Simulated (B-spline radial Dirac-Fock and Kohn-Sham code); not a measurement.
# X-ray lines that fill the K vacancy in Md³⁺

System: the Md³⁺ ion, configuration [Rn] 5f10 6d2 (not the ground configuration).

Input of the calculation (task.json; shells as n, l, electrons):

```json
{"items": [{
  "Z": 101,
  "q": 3,
  "cfg": [[1, 0, 2], [2, 0, 2], [2, 1, 6], [3, 0, 2], [3, 1, 6], [3, 2, 10], [4, 0, 2], [4, 1, 6], [4, 2, 10], [4, 3, 14], [5, 0, 2], [5, 1, 6], [5, 2, 10], [5, 3, 10], [6, 0, 2], [6, 1, 6], [6, 2, 2]],
  "A": 258,
  "rrms": 5.8921,
  "do": ["binding", "quiet", "decay"],
  "holes": ["K", "L1", "L2", "L3", "M1", "M2", "M3", "M4", "M5", "N1", "N2", "N3", "N4", "N5", "N6", "N7"]
}]}
```

Run with: `python xray_run.py task.json out`

These are calculated numbers from a radial B-spline solver; the model is one-electron (LDA, Dirac) transition rates at Dirac-Fock energies.

```
line  multipole  energy (eV)  width (meV)  share (%)
K-L1         M1     117123.5          312      0.237
K-L2         E1     118082.9        40200       30.5
K-L3         E1     124165.1        61300       46.5
K-M1         M1     138072.9          101     0.0766
K-M2         E1     138510.5         7080       5.38
K-M3         E1     139956.8        14300       10.9
K-M4         E2     140628.0          307      0.233
K-M5         E2     140900.6          330      0.250
K-N1         M1     143489.5         30.5     0.0232
K-N2         E1     143693.3         1820       1.38
K-N3         E1     144091.0         3880       2.95
K-N4         E2     144409.8         96.7     0.0735
K-N5         E2     144480.1          105     0.0795
K-O2         E1     145131.4          479      0.364
K-O3         E1     145234.0         1020      0.777
K-O4         E2     145362.5         23.1     0.0176
K-O5         E2     145378.0         24.8     0.0188
K-P2         E1     145491.7         92.0     0.0699
K-P3         E1     145510.8          180      0.137
```

The listed lines hold 100.0 % of the radiative rate. The radiative width is 132 eV in the length form and 135 eV in the velocity form; the two differ because the transition energies are not eigenvalue differences of the potential that gave the orbitals. Kα2/Kα1 is 0.656 and Kβ/Kα is 0.295.
